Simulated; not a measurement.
Values are calculated unless marked as measured or tabulated.
Am2+, configuration [Rn] 5f6 7s1 (not the ground configuration).

Level of theory: scalar-relativistic Kohn-Sham, exchange-only r2SCAN, spin-polarised, spherical densities, finite nucleus; open shells are filled with parallel spins first (spin-orbit coupling, left out, can overturn this in heavy ions); meta-GGA in the generalised Kohn-Sham scheme; Fermi nuclear charge, rms radius 5.9048 fm (a radial shooting solver on a logarithmic mesh with Libxc functionals).

Energy parts (eV):
| part | energy |
|---|---|
| total | -826225.40 |
| kinetic | 984054.45 |
| electron-nucleus | -2101281.02 |
| Hartree | 304446.97 |
| exchange | -13445.80 |

Orbitals (lengths in bohr, moments of r in powers of bohr; <r^-3> diverges for s and p1/2):
| orbital | occ. | eigenvalue (eV) | <r> | <r^-3> |
|---|---|---|---|---|
| 1s up | 1 | -125558.1 | 0.01301 | - |
| 1s down | 1 | -125558.1 | 0.01301 | - |
| 2s up | 1 | -23822.22 | 0.05458 | - |
| 2s down | 1 | -23822.23 | 0.05458 | - |
| 2p up | 3 | -19575.03 | 0.05131 | 54530 |
| 2p down | 3 | -19575.03 | 0.05131 | 54530 |
| 3s up | 1 | -6106.714 | 0.1408 | - |
| 3s down | 1 | -6105.722 | 0.1408 | - |
| 3p up | 3 | -4932.591 | 0.1458 | 13420 |
| 3p down | 3 | -4931.551 | 0.1458 | 13430 |
| 3d up | 5 | -3958.457 | 0.1329 | 1443 |
| 3d down | 5 | -3957.670 | 0.1329 | 1444 |
| 4s up | 1 | -1607.518 | 0.3039 | - |
| 4s down | 1 | -1607.024 | 0.3040 | - |
| 4p up | 3 | -1222.901 | 0.3284 | 3594 |
| 4p down | 3 | -1222.568 | 0.3284 | 3590 |
| 4d up | 5 | -850.3855 | 0.3403 | 354.9 |
| 4d down | 5 | -849.9727 | 0.3403 | 354.6 |
| 4f up | 7 | -462.7729 | 0.3340 | 80.21 |
| 4f down | 7 | -461.9170 | 0.3339 | 80.18 |
| 5s up | 1 | -377.5729 | 0.6298 | - |
| 5s down | 1 | -374.4873 | 0.6271 | - |
| 5p up | 3 | -257.8734 | 0.7091 | 862.1 |
| 5p down | 3 | -253.5508 | 0.7054 | 877.4 |
| 5d up | 5 | -134.1667 | 0.8250 | 70.98 |
| 5d down | 5 | -128.7562 | 0.8210 | 72.45 |
| 5f up | 6 | -21.7243 | 1.241 | 7.978 |
| 5f down | 0 | -16.1862 | 1.282 | 7.750 |
| 6s up | 1 | -71.1618 | 1.372 | - |
| 6s down | 1 | -66.3972 | 1.398 | - |
| 6p up | 3 | -41.4825 | 1.682 | 145.6 |
| 6p down | 3 | -38.0312 | 1.714 | 134.7 |
| 7s up | 1 | -16.3858 | 3.374 | - |

The highest occupied level is 7s up at -16.386 eV. Summed over all electrons, <r^2> = 64.04 bohr^2, which gives a Langevin (diamagnetic) susceptibility term of -50.7 x 10^-6 cm^3/mol. The electron density at the nucleus is 8.749e+06 e/bohr^3 (large components only). Spin moment in Bohr magnetons: 7. The spin density at the nucleus is 270.4 e/bohr^3 (1s 1.4, 2s -0.9, 3s -28.7, 4s 36.4, 5s -128.4, 6s 112.3, 7s 278.3). The density falls to 0.001 e/bohr^3 at r = 4.32 bohr.

The calculation behind this took 0.38 s of wall time on one thread (processor not recorded).
